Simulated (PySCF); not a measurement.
B(CCH)(Me)(OMe) (C₄H₇BO), SMILES O(C)B(C)C#C.

Coordinates come from a PBE0-D3(BJ)/def2-SVP optimisation. The structure was generated by enumeration, and PubChem lists no compound with its InChIKey, so it may never have been made. Other conformers were not sampled.

Two levels are set side by side: PBE/def2-TZVP (PySCF) and PBE0/def2-TZVP (PySCF). Same geometry, gas phase. Differences are taken from unrounded values.

| quantity | PBE0 | PBE | PBE minus PBE0 |
|---|---|---|---|
| orbital gap (eV) | 7.12 | 4.93 | -2.19 |
| highest occupied level (eV) | -7.84 | -6.60 | 1.24 |
| lowest empty level (eV) | -0.72 | -1.67 | -0.95 |
| dipole moment (D) | 1.42 | 1.41 | -0.01 |
| mean polarisability (bohr³) | 64.2 | 67.0 | 2.8 |

Without exact exchange PBE keeps part of each electron's self-repulsion, which lifts occupied levels and narrows the gap. PBE's more diffuse valence density responds more strongly to a field. Differences between two approximate levels are no errors against the true value.

Rough cost on one machine, each run with all the roots and properties that it gave: PBE0 against PBE within a factor of 2.
